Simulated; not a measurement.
`N[SiH2]C[SiH3]` + H₂Te → `[SiH3]C[SiH2][TeH]` + NH₃  (ligand exchange at the Si–N bond)

Calculated with an electronic-structure code (gas phase, PBE0-D4/def2-TZVP geometries, no zero-point term in ΔE). CCSD(T)/CBS adds triple-zeta CCSD(T) − MP2 to the extrapolated MP2 energy (def2 sets, frozen cores). This one scheme is used for every species. Functionals use def2-TZVPP. B3LYP here is the variant with VWN-RPA as its local correlation; programs differ in this. Elements past krypton have def2 core potentials. For Te outer-core shells are correlated without core-valence functions, which leaves a few kJ/mol of doubt a bond. One conformer a species, not always the lowest.

`N[SiH2]C[SiH3]`:

```xyz
13

N    -0.688   -0.589    2.319
Si   -0.113   -0.839    0.715
C     0.016    0.793   -0.181
Si    0.435    0.657   -1.999
H    -1.113   -1.359    2.811
H    -0.170   -0.006    2.957
H    -1.100   -1.736    0.058
H     1.225   -1.500    0.623
H    -0.934    1.327   -0.074
H     0.787    1.403    0.303
H    -0.627   -0.095   -2.721
H     1.725   -0.060   -2.189
H     0.558    2.003   -2.621
```

H₂Te:

Z-matrix (Å, degrees):
```
Te
H 1 1.656
H 1 1.656 2 90.4
```

`[SiH3]C[SiH2][TeH]`:

Cartesian coordinates in Å:
```
Si 1.289 1.152 0.017
C 0.729 -0.639 -0.010
Si -1.031 -0.893 -0.580
Te -2.652 0.615 0.578
H 0.816 1.832 1.248
H 2.775 1.217 -0.020
H 0.760 1.876 -1.170
H 1.378 -1.210 -0.684
H 0.851 -1.066 0.991
H -1.170 -0.515 -2.011
H -1.446 -2.310 -0.409
H -2.298 -0.059 2.052
```

NH₃:

Cartesian coordinates in Å:
```
N -0.086 -0.223 -0.149
H 0.647 0.287 -0.626
H -0.841 0.430 0.020
H 0.280 -0.494 0.755
```

```tsv
level	ΔE (kJ/mol)	difference from CCSD(T)/CBS
PBE0-D4	-24.0	-3.0
B3LYP-D4	-14.8	6.2
ωB97X-V	-12.2	8.8
ωB97M-V	-12.3	8.7
B2PLYP	-9.7	11.3
PBE	-20.3	0.7
r2SCAN	-15.1	5.9
PBE0	-18.7	2.3
B3LYP	-5.3	15.7
HF/def2-TZVPP	2.8	23.8
MP2/def2-TZVPP	-20.5	0.5
CCSD/def2-TZVPP	-9.4	11.6
CCSD(T)/def2-TZVPP	-13.0	8.0
MP2/def2-QZVPP	-24.9	-3.9
SCS-MP2/def2-QZVPP	-17.2	3.8
HF/CBS(def2)	3.7	24.7
CCSD(T)/CBS	-21.0	0
```

Largest T1 diagnostic among the species: 0.011.

The D4 term adds −9.5 kJ/mol with B3LYP and −5.3 kJ/mol with PBE0; it sums over pairs of atoms, weighted by their polarisabilities, and B3LYP, whose exchange is more repulsive, gets the larger term. In def2-TZVPP, CCSD(T) changes the Hartree–Fock value by −15.8 kJ/mol (the triples alone add −3.6 kJ/mol) and MP2 changes it by −23.3 kJ/mol.

CCSD(T)/CBS has its own doubt, a few kJ/mol and more with outer-core shells, so smaller differences from it don't rank the levels.

Wall times of runs on species here (3 to 13 atoms): B97M-V/def2-TZVPP single point (3 runs), 0.9 to 6.5 s each on 2 to 4 threads; B3LYP-D4/def2-TZVPP single point (4 runs), 0.35 to 13 s each on 2 to 4 threads; wB97M-V/def2-TZVPP single point (4 runs), 0.95 to 22 s each on 2 to 4 threads; CCSD(T)/def2-QZVPP single point (2 runs), 3 to 10 s each on 2 threads; PBE0-D4/def2-TZVP relaxation (4 runs), 1.4 s to 2.2 min each on 2 to 4 threads; CCSD(T)/def2-TZVPP single point (4 runs), 0.75 s to 7.2 min each on 2 to 4 threads. They ran on AMD EPYC 7B13 or AMD EPYC 7R13 (where recorded). Some hosts were shared, and the program was a development build.
